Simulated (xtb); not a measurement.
Someone meant to run GFN2-xTB (xtb 6.7.1) on O₂Se, charge +1, doublet, at a GFN2-xTB geometry (a state made from the parent by changing its charge; the spin is typed, not shown lowest).

The xtb input:
```
$ xtb mol.xyz --gfn 2 --chrg 1 --uhf 1 --json

# file mol.xyz
3

O    -1.34226404    0.45689309
Se    0.01210111   -0.24483605   -0.02051161
O     1.29083433    0.58366013    0.06372865
```

It wrote (shortened):

```
########################################################################
[ERROR] Program stopped due to fatal error
-2- reading geometry input 'mol.xyz' failed
-1- Error: Could not parse coordinates from xyz file
 --> mol.xyz:3:31
  |
3 | O    -1.34226404    0.45689309
  |                               ^ expected real value
  |
########################################################################
```

**Question.** Why isn't this the intended calculation, and what should change?

**Answer.** The z coordinate of atom 1 was lost. The program stops before any SCF cycle: `-1- Error: Could not parse coordinates from xyz file`. Mend: give three coordinates.
```diff
-O    -1.34226404    0.45689309
+O     -1.34226404     0.45689309     0.02344571
```
The mended run converges to -10.63963 Eh.
